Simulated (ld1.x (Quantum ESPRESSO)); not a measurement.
Configuration tests for Bk (Z = 97) (TM)

ld1.x (Quantum ESPRESSO) 7.5 input, shortened:

```
&input
   title='Bk', zed=97., rel=2, dft='PBE', iswitch=3,
   config='[Rn] 5f8 6d1 7s1 7p0', rel_dist='average'
 /
 &inputp
   pseudotype=2, tm=.true., lloc=0,
   nlcc=.false.
 /
3
6P  2  1   6.00   0.00  1.55  1.55  0.0
6D  3  2   1.00   0.00  3.50  3.50  0.0
6S  1  0   2.00   0.00  1.90  1.90  0.0
 &test
   configts(1)='6s2 6p6 6d1 7s1 7p0'
 /
```

Open shells are filled in proportion to 2j + 1 (rel_dist='average').

Occupied shells without a wave of their own: 7s. They enter only through the test configuration that unscreens the potential.

Energies are relative to the spin-unpolarised reference configuration 6s2 6p6 6d1 7s1 7p0; without spin polarisation the order of configurations can differ from experiment. Not all tests gave a result: 1 of 7 tests not solved or not reliable. Left out of the table: 6s2 6p6 6d1 7s1 7p1 (pseudo-atom not self-consistent, printed error -937 eV).

```csv
valence configuration,charge,ΔE all-electron (eV),error AE − PS (meV)
6s2 6p6 6d1 7s2 7p0,0,-7.264,+809
6s2 6p6 6d0 7s0 7p0,+3,31.822,-1774
6s2 6p6 6d1 7s1.5 7p0,+0.5,-4.311,+454
6s2 6p6 6d1 7s0 7p1,+1,4.472,-5807
6s2 6p6 6d2 7s0 7p0,+1,2.335,-964
```

What are ΔE and the potential's error for 6s2 6p6 6d1 7s0 7p0?

ΔE = 13.024 eV all-electron; the error (AE − PS) is -1291 meV.

These tests converged, but a pseudo level misses the all-electron one widely, so the file describes the atom poorly there or has found another state: 6s2 6p6 6d1 7s0 7p1: 7p by 5.9 eV; 6s2 6p6 6d2 7s0 7p0: empty 7p by 3.2 eV. The 7s level has no wave, so the channel is fitted at the deeper level alone: the likely source of the large errors.

The potential misses its own reference levels by up to 1.0 eV, so it is not fit for use.

The run behind this took 5.6 s of wall time on one thread (processor not recorded).
